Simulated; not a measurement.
Species: U58+. Configuration: [Ar] 3d8 4s2 4p4 4d2 (not the ground configuration). Method: scalar-relativistic Kohn-Sham, PBE, spin-polarised, spherical densities, finite nucleus; open shells are filled with parallel spins first (spin-orbit coupling, left out, can overturn this in heavy ions); Fermi nuclear charge, rms radius 5.8571 fm; computed with a radial shooting solver on a logarithmic mesh with Libxc functionals.

Unscreened Slater integrals over Kohn-Sham orbitals (hartree). They are taken over the spin-up orbitals.

integral     value
F0(4d,4d)   3.0468
F2(4d,4d)   1.5450
F4(4d,4d)   1.0555
F0(4d,4p)   3.0154
F2(4d,4p)   1.5321
G1(4d,4p)   1.8819
G3(4d,4p)   1.2139
F0(4d,4s)   3.0776
G2(4d,4s)   1.5229
F0(4d,3d)   3.8751
F2(4d,3d)   1.2000
F4(4d,3d)  0.61323
G0(4d,3d)  0.37436
G2(4d,3d)  0.48921
G4(4d,3d)  0.38932
F0(4p,4p)   2.9959
F2(4p,4p)   1.5487
F0(4p,4s)   3.0542
G1(4p,4s)   2.0415
F0(4p,3d)   3.7834
F2(4p,3d)   1.1186
G1(4p,3d)  0.35968
G3(4p,3d)  0.36754
F0(4s,4s)   3.1195
F0(4s,3d)   3.8915
G2(4s,3d)  0.38412
F0(3d,3d)   6.7753
F2(3d,3d)   3.4834
F4(3d,3d)   2.2488

Derived for the open shells (J is the average intra-shell exchange parameter used in DFT+U). 3d: Racah B = F2/49 - 5 F4/441 = 0.04559 hartree, C = 35 F4/441 = 0.1785 hartree, C/B = 3.91, F4/F2 = 0.646, J = (F2 + F4)/14 = 0.4094 hartree. 4p: J = F2/5 = 0.3097 hartree. 4d: Racah B = F2/49 - 5 F4/441 = 0.01956 hartree, C = 35 F4/441 = 0.08377 hartree, C/B = 4.28, F4/F2 = 0.683, J = (F2 + F4)/14 = 0.1858 hartree.

Run time: the run behind this took 0.23 s of wall time on one thread (processor not recorded).
